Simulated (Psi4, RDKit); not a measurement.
Relaxed torsion scan: SMILES [SiH3]O[SiH2]c1cccs1 (C4H8OSSi2). Scanned: dihedral O2–Si3–C4–S8; all other coordinates were relaxed at GFN2-xTB. Points at φ and −φ are mirror images. Heavy atoms are numbered in the order of the SMILES [SiH3]O[SiH2]c1cccs1, hydrogens after them in the order of the atoms that carry them; the mirror image has the same energies with the sign of each dihedral reversed.

- UFF // GFN2-xTB (RDKit)
- PBE-D3(BJ)/def2-SVP // GFN2-xTB (Psi4)

Energies relative to the lowest point of each profile, in mEh:

| φ / ° | UFF |
|---|---|
| -90 | 8.7 |
| -60 | 3.0 |
| -15 | 9.0 |
| 0 | 10.1 |
| 15 | 9.0 |
| 30 | 6.8 |
| 60 | 3.0 |
| 75 | 5.2 |
| 90 | 8.7 |
| 105 | 6.5 |
| 150 | 4.5 |
| 165 | 8.7 |

Task: What does PBE-D3(BJ)/def2-SVP give at the same points?

Result: -90: 0.1; -60: 0.1; -15: 1.5; 0: 1.8; 15: 1.5; 30: 1.0; 60: 0.1; 75: 0.0; 90: 0.1; 105: 0.4; 150: 1.4; 165: 1.6 (mEh).
